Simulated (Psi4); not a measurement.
lead atom (Pb), triplet (core potentials on Pb).

Here is a job for Psi4.
```
memory 2 GB

molecule {
0 3
Pb    0.00000000    0.00000000    0.00000000
}

set {
  basis def2-svp
  reference uks
}

energy('b3lyp')
print_variables()
```

**Question.** Give the total energy at the level B3LYP/def2-SVP run with Psi4 1.11.

**Answer.** -192.9013 Eh

**Question.** What number of basis functions does B3LYP/def2-SVP give?

**Answer.** 26

**Question.** Give the <S^2> at the level B3LYP/def2-SVP.

**Answer.** 2.002

These values belong to the state on which the SCF converged, which isn't shown to be the lowest.
